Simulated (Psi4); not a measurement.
Input for Psi4:
```
memory 2 GB

molecule mol {
1 1
C     0.003341    0.001255   -1.237556
C    -0.000401   -0.000151    0.148583
N    -0.003502   -0.001315    1.296926
H     0.008400    1.030122   -1.613517
H     0.893030   -0.516106   -1.612697
H    -0.888352   -0.509103   -1.617500
H    -0.006208   -0.002332    2.299072
}

set {
  basis def2-svp
  reference uhf
  stability_analysis follow
  scf_type pk
}

energy('scf')
print_variables()
```

### Question
What total energy does HF/def2-SVP (Psi4 1.11) give?

### Answer
-132.1351 Eh

### Question
Predict the number of basis functions from HF/def2-SVP.

### Answer
62

### Question
What nuclear repulsion energy does HF/def2-SVP give?

### Answer
66.1817 Eh
